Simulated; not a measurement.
`C[O][Zr]([NH2])([F])[I]` and `[NH2][Zr]([F])([Cl])[I]` differ in one atom or group.

PBE0-D4/def2-TZVP geometries, multiplicity 1. Each molecule was computed in one conformer, which needn't be the lowest.

Elements past krypton have def2 core potentials.

```csv
property,`C[O][Zr]([NH2])([F])[I]`
size of the dipole moment (PBE/def2-TZVPP) / D,3.77
HOMO energy (ωB97M-V/def2-TZVPP) / eV,-9.38
HOMO energy (PBE0/def2-TZVPP) / eV,-7.28
LUMO energy (PBE0/def2-TZVPP) / eV,-0.98
HOMO–LUMO gap (ωB97M-V/def2-TZVPP) / eV,9.98
LUMO energy (B3LYP/def2-TZVPP) / eV,-1.20
```

(1) Give the same properties after the change, and the shifts. (Best estimate.)

Results:

(1) The program gave:
```tsv
property	`[NH2][Zr]([F])([Cl])[I]`	shift
size of the dipole moment (PBE/def2-TZVPP) / D	2.88	-0.89
HOMO energy (ωB97M-V/def2-TZVPP) / eV	-9.80	-0.42
HOMO energy (PBE0/def2-TZVPP) / eV	-7.72	-0.44
LUMO energy (PBE0/def2-TZVPP) / eV	-2.01	-1.03
HOMO–LUMO gap (ωB97M-V/def2-TZVPP) / eV	9.86	-0.12
LUMO energy (B3LYP/def2-TZVPP) / eV	-2.21	-1.01
```

With PBE0 the HOMO falls by 0.44 eV and the LUMO falls by 1.03 eV, so the gap narrows by about 0.59 eV. PBE moves the HOMO by -0.46 eV and ωB97M-V by -0.42 eV. The zero-point energy changes by -106.1 kJ/mol with -12 modes. Dipoles are sizes alone; their direction can turn.

B3LYP here is the variant with VWN-RPA as its local correlation; programs differ in this.

Spin–orbit coupling is left out; it splits and shifts lone-pair levels of the heavy atoms by tenths of an eV.

Positive LUMOs are unbound, so they and the gaps depend on the basis.

Wall-clock times of runs on species here (7 to 11 atoms): PBE0-D4/def2-TZVPP single point (2 runs), 4.5 to 7.5 s each on 2 to 4 threads; PBE0-D4/def2-TZVP vibrational analysis (2 runs), 2.3 to 2.6 min each on 2 to 4 threads, plus one NVIDIA H100 GPU for one of the runs. The processor was Arm Neoverse V1 (where recorded). Some hosts and some GPUs were shared, and the program was a development build.
